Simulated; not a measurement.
Reactions of C$_{5}$H$_{12}$S, SMILES `CC(C)C(C)S`.

Gas-phase electronic energies from the program, PBE0-D4/def2-TZVP geometries. CCSD(T)/CBS adds triple-zeta CCSD(T) − MP2 to the extrapolated MP2 energy (def2 sets, frozen cores). Double bonds are as drawn, so ΔE can hold a change between cis and trans. def2 core potentials past Kr. For Ge, Sn outer-core shells are correlated without core-valence functions, which leaves a few kJ/mol of doubt a bond. Scalar relativity is left out up to krypton. One conformer a species, not always the lowest.

Problem. Order these by ΔE at CCSD(T)/CBS, lowest first. (Best estimate.)
A. `CC(C)C(C)S` + `[OH][GeH2][F]` → `CC(C)[O][GeH2][F]` + `CCS`
B. `CC(C)C(C)S` + `[NH2][SnH]([F])[Cl]` → `C[NH][SnH]([F])[Cl]` + `CC(C)CS`
C. `CC(C)C(C)S` + `[BH2][AlH][OH]` → `[BH2][AlH][O]C` + `CCC(C)S`
D. `CC(C)C(C)S` + `C/N=C\N` → `C/N=C/NC` + `CCC(C)S`
E. `CC(C)C(C)S` + `CCCCCC(C)C` → `CCCCCC(C)(C)C` + `CCC(C)S`
F. `CC(C)C(C)S` + `B[SiH](O)F` → `B[SiH](F)OC` + `CC(C)CS`

Solution. E (-0.9 kcal/mol), D (+4.5 kcal/mol), A (+8.2 kcal/mol), B (+10.5 kcal/mol), F (+13.5 kcal/mol), C (+15.7 kcal/mol).

Largest T1 diagnostic: 0.013, for `[NH2][SnH]([F])[Cl]`.

Wall times of runs on species here: PBE0-D4/def2-TZVP vibrational analysis (12 runs), 44 s to 4.3 min each. They ran on 2 to 4 threads of various AMD EPYC, Arm Neoverse and Intel Xeon processors (where recorded), plus one NVIDIA H100 GPU for one of the runs. Some shared hosts and GPUs; development build.
